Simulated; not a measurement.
Reaction (formal exchange of groups at a C–Te bond): `C[Te]C(F)(F)F` + `S[SiH2][GaH2]` → `[CH3][GaH][SiH2]S` + `FC(F)(F)[TeH]`

Gas-phase electronic energies from the program, PBE0-D4/def2-TZVP geometries. CCSD(T)/CBS adds triple-zeta CCSD(T) − MP2 to the extrapolated MP2 energy (def2 sets, frozen cores). Functionals use def2-TZVPP. def2 core potentials past Kr. For Ga, Te outer-core shells are correlated without core-valence functions, which leaves a few kJ/mol of doubt a bond. Scalar relativity is left out up to krypton. Each species was taken in one conformer, which may not be the lowest. Close contacts that the SMILES don't draw, and that count in the energies: S···Ga 2.84 Å in `[CH3][GaH][SiH2]S`.

`C[Te]C(F)(F)F`:

Z-matrix (Å, degrees):
```
C
Te 1 2.134
H 1 1.087 2 109.6
H 1 1.087 2 109.5 3 -122.5
H 1 1.089 2 106.5 3 118.8
C 2 2.167 1 92.3 3 61.2
F 6 1.335 2 109.5 1 179.9
F 6 1.337 2 112.4 1 -60.3
F 6 1.337 2 112.4 1 60.1
```

`S[SiH2][GaH2]`:

```xyz
8

S    -1.793    0.984   -0.624
Si   -0.727   -0.544    0.477
Ga    1.503   -0.209   -0.344
H    -1.057    2.005   -0.153
H    -0.946   -0.396    1.943
H    -1.386   -1.800    0.035
H     2.250    1.109    0.084
H     2.157   -1.148   -1.418
```

`[CH3][GaH][SiH2]S`:

Cartesian coordinates in Å:
```
C -0.667 1.901 0.436
Ga -0.590 0.237 -0.609
Si 0.074 -1.772 0.444
S 1.987 -0.924 -0.297
H -0.159 2.712 -0.088
H -0.217 1.777 1.422
H -1.712 2.192 0.574
H -0.739 0.167 -2.173
H -0.055 -3.167 -0.057
H 0.287 -1.809 1.916
H 1.791 -1.315 -1.567
```

`FC(F)(F)[TeH]`:

```xyz
6

F    -0.821   -1.242    0.208
C     0.203   -0.483   -0.180
F     0.049   -0.247   -1.481
F     1.324   -1.191   -0.019
Te    0.376    1.344    0.985
H    -1.131    1.819    0.487
```

```csv
level,ΔE (kJ/mol)
PBE-D4,-22.2
ωB97M-V,-17.9
```

**Question.** What does CCSD(T)/CBS give? (Best estimate.)

**Answer.** The calculation gave: -16.9 kJ/mol. The listed levels differ from it by -5.3, -1.0 kJ/mol.

Largest T1 diagnostic among the species: 0.013.

In def2-TZVPP, CCSD(T) changes the Hartree–Fock value by −21.4 kJ/mol (the triples alone add −2.7 kJ/mol) and MP2 changes it by −21.8 kJ/mol.

CCSD(T)/CBS has its own doubt, a few kJ/mol and more with outer-core shells, so smaller differences from it don't rank the levels.

Wall-clock times of runs on species here (6 to 11 atoms): PBE-D4/def2-TZVPP single point (4 runs), 1 to 2.7 s each; PBE0-D4/def2-TZVPP single point (4 runs), 0.9 to 3.4 s each; B97M-V/def2-TZVPP single point (3 runs), 2.2 to 10 s each; PBE0-D4/def2-TZVP relaxation (4 runs), 9 to 60 s each; PBE0-D4/def2-TZVP vibrational analysis (3 runs), 35 s to 3.3 min each; CCSD(T)/def2-TZVPP single point (4 runs), 27 s to 7.2 min each. They ran on 2 to 4 threads of various AMD EPYC and Arm Neoverse processors (where recorded). Some hosts were shared, and the program was a development build.
